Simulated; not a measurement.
Values are calculated unless marked as measured or tabulated.
Es LXXVII, configuration [Ar] 3d5. Code: a radial shooting solver on a logarithmic mesh with Libxc functionals. Model: scalar-relativistic Kohn-Sham, SCAN, spin-polarised, spherical densities, finite nucleus; open shells are filled with parallel spins first (spin-orbit coupling, left out, can overturn this in heavy ions); meta-GGA in the generalised Kohn-Sham scheme; Fermi nuclear charge, rms radius 5.85 fm (estimated from 0.836 A^(1/3) + 0.57 fm).

Radial electron density D(r) = 4 pi r^2 rho(r):

| r (bohr) | D(r) (e/bohr) | spin D(r) |
|---|---|---|
| 0.0005739 | 16.28 | -0.000602 |
| 0.0006419 | 18.80 | -0.000693 |
| 0.0007237 | 21.89 | -0.000804 |
| 0.0008095 | 25.17 | -0.000921 |
| 0.0009127 | 29.16 | -0.00106 |
| 0.001021 | 33.36 | -0.00121 |
| 0.001151 | 38.41 | -0.00139 |
| 0.001287 | 43.68 | -0.00157 |
| 0.001452 | 49.92 | -0.00178 |
| 0.001624 | 56.33 | -0.00199 |
| 0.001831 | 63.81 | -0.00223 |
| 0.002048 | 71.33 | -0.00247 |
| 0.002309 | 79.90 | -0.00273 |
| 0.002582 | 88.28 | -0.00298 |
| 0.002911 | 97.51 | -0.00324 |
| 0.003256 | 106.2 | -0.00346 |
| 0.003672 | 115.3 | -0.00365 |
| 0.004107 | 123.3 | -0.00378 |
| 0.00463 | 131.1 | -0.00381 |
| 0.005179 | 137.2 | -0.00369 |
| 0.005839 | 142.1 | -0.00328 |
| 0.006584 | 145.2 | -0.00239 |
| 0.007364 | 146.0 | -0.000791 |
| 0.008303 | 144.9 | 0.00237 |
| 0.009287 | 142.0 | 0.00770 |
| 0.01047 | 137.5 | 0.0180 |
| 0.01171 | 132.8 | 0.0358 |
| 0.01321 | 128.2 | 0.0679 |
| 0.01477 | 125.5 | 0.120 |
| 0.01665 | 125.6 | 0.217 |
| 0.01863 | 129.4 | 0.368 |
| 0.021 | 137.7 | 0.637 |
| 0.02349 | 148.8 | 1.04 |
| 0.02649 | 162.8 | 1.73 |
| 0.02963 | 175.2 | 2.73 |
| 0.0334 | 184.7 | 4.32 |
| 0.03736 | 187.3 | 6.45 |
| 0.04212 | 181.4 | 9.62 |
| 0.04712 | 168.3 | 13.5 |
| 0.05312 | 148.8 | 18.8 |
| 0.05942 | 130.1 | 24.6 |
| 0.067 | 114.9 | 31.4 |
| 0.07554 | 108.6 | 37.9 |
| 0.08449 | 111.0 | 42.8 |
| 0.09526 | 118.4 | 45.7 |
| 0.1066 | 123.9 | 45.4 |
| 0.1201 | 121.8 | 41.6 |
| 0.1344 | 109.4 | 35.2 |
| 0.1515 | 86.75 | 26.6 |
| 0.1695 | 61.76 | 18.4 |
| 0.1911 | 37.09 | 10.9 |
| 0.2137 | 19.85 | 5.84 |
| 0.241 | 8.518 | 2.56 |
| 0.2695 | 3.228 | 1.00 |
| 0.3039 | 0.9206 | 0.299 |
| 0.3399 | 0.2287 | 0.0785 |
| 0.3832 | 0.03947 | 0.0145 |
| 0.4286 | 0.005820 | 0.00230 |
| 0.4833 | 0.0005392 | 0.000232 |

D(r) has 3 maxima, at r = 0.00731, 0.0368, 0.111 bohr, and minima at 0.0156, 0.0768 bohr, inside which lie 1.84, 10.90 electrons.

The calculation behind this needed 0.19 s of wall time on one thread (processor not recorded).
